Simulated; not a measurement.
Results of a calculation; reference values are marked as such.
K2+, configuration [Ne] 3s2 3p5.

Code: a radial shooting solver on a logarithmic mesh with Libxc functionals. Model: Dirac Kohn-Sham, PBEsol, spin-unpolarised, spherical densities, finite nucleus; open shells fill j = l - 1/2 first; Fermi nuclear charge, rms radius 3.4349 fm.

Energy parts (eV):
| part | energy |
|---|---|
| total | -16325.862 |
| kinetic | 16437.981 |
| electron-nucleus | -38526.853 |
| Hartree | 6631.665 |
| exchange-correlation | -868.655 |

Orbitals (lengths in bohr, moments of r in powers of bohr; <r^-3> diverges for s and p1/2):
orbital  occ.  eigenvalue (eV)  <r^-3>  small-component weight
1s1/2       2        -3540.593       -                4.59e-03
2s1/2       2        -376.0546       -                7.55e-04
2p1/2       2        -305.0945       -                7.34e-04
2p3/2       4        -302.2035   152.9                7.28e-04
3s1/2       2         -56.1776       -                1.44e-04
3p1/2       2         -39.3305       -                1.20e-04
3p3/2       3         -39.0318   15.90                1.19e-04
3d3/2       0         -15.3305  0.9245                6.20e-05
3d5/2       0         -15.3133  0.9184                6.18e-05
4s1/2       0         -13.7198       -                2.86e-05

The highest occupied level is 3p3/2 at -39.032 eV. The density falls to 0.001 e/bohr^3 at r = 3.08 bohr.

Timing: the calculation behind this took 0.08 s on one thread (processor not recorded).
